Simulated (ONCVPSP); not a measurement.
## Al (Z = 13) ONCV: all-electron and pseudo phase curves

```
Element                 : aluminium
Generator               : ONCVPSP 4.0.1
Type                    : optimised norm-conserving Vanderbilt (ONCV)
Functional              : PBE
Relativity              : fully relativistic
Frozen core             : [He]
Valence charge          : 11
Reference configuration : 2s2 2p6 3s2 3p1
Partial waves           : 2s+3s: rc 1.00 bohr, ncon 3, nbas 7, qcut 11.2 1/bohr, 2 projectors; 2p+3p: rc 0.90 bohr, ncon 4, nbas 8, qcut 17.8 1/bohr, 2 projectors; d scattering state at 0.02 Ha: rc 0.90 bohr, ncon 3, nbas 6, qcut 11 1/bohr, local
Local potential         : the d channel
Core correction         : none
```

Open shells are filled in proportion to 2j + 1.

The phase is arctan(r·R′/R) of the radial function R(r), unwrapped; energies in Ha, scanned from -5 to 5 Ha. A pole is an energy at which the radial function vanishes at the test radius. The pseudo phase is shifted by a multiple of π to meet the all-electron one at the reference energy, and phase errors are pseudo minus all-electron; the curves can meet again beyond the range given. Levels narrower than the energy grid can be missing from the lists of poles.

For each channel, where are the poles, and over which energies does the pseudopotential scatter like the atom?

```json
{"channel": "s", "radius (bohr)": "1.02", "reference energy (Ha)": "-0.28", "poles, all-electron": "-2.78", "poles, pseudo": "-2.78", "unbroken range about the reference energy with phases within 0.05 rad": "the whole range", "phase error 1 Ha above the reference energy (rad)": "+0.000"}
{"channel": "p3/2", "radius (bohr)": "0.91", "reference energy (Ha)": "-0.10", "poles, all-electron": "-0.96", "poles, pseudo": "-0.96", "unbroken range about the reference energy with phases within 0.05 rad": "the whole range", "phase error 1 Ha above the reference energy (rad)": "+0.000"}
{"channel": "p1/2", "radius (bohr)": "0.91", "reference energy (Ha)": "-0.10", "poles, all-electron": "-0.99", "poles, pseudo": "-0.99", "unbroken range about the reference energy with phases within 0.05 rad": "the whole range", "phase error 1 Ha above the reference energy (rad)": "+0.000"}
{"channel": "d5/2", "radius (bohr)": "0.91", "reference energy (Ha)": "0.02", "poles, all-electron": "none", "poles, pseudo": "none", "unbroken range about the reference energy with phases within 0.05 rad": "the whole range", "phase error 1 Ha above the reference energy (rad)": "+0.000"}
{"channel": "d3/2", "radius (bohr)": "0.91", "reference energy (Ha)": "0.02", "poles, all-electron": "none", "poles, pseudo": "none", "unbroken range about the reference energy with phases within 0.05 rad": "the whole range", "phase error 1 Ha above the reference energy (rad)": "+0.001"}
```

Phases in the s channel:

| E (Ha) | all-electron | pseudo |
| --- | --- | --- |
| -4.96 | -0.490 | -0.490 |
| -4.48 | -0.969 | -0.969 |
| -4.00 | -1.249 | -1.249 |
| -3.52 | -1.415 | -1.415 |
| -3.04 | -1.525 | -1.525 |
| -2.56 | -1.605 | -1.605 |
| -2.08 | -1.668 | -1.668 |
| -1.60 | -1.723 | -1.723 |
| -1.12 | -1.774 | -1.774 |
| -0.64 | -1.824 | -1.824 |
| -0.16 | -1.877 | -1.877 |
| 0.32 | -1.934 | -1.934 |
| 0.80 | -2.000 | -2.000 |
| 1.28 | -2.079 | -2.079 |
| 1.76 | -2.177 | -2.177 |
| 2.24 | -2.304 | -2.304 |
| 2.72 | -2.474 | -2.474 |
| 3.20 | -2.699 | -2.698 |
| 3.68 | -2.982 | -2.981 |
| 4.16 | -3.295 | -3.294 |
| 4.64 | -3.587 | -3.586 |

Run time: the ONCVPSP run behind this needed 5.6 s of wall time on one thread (processor not recorded).
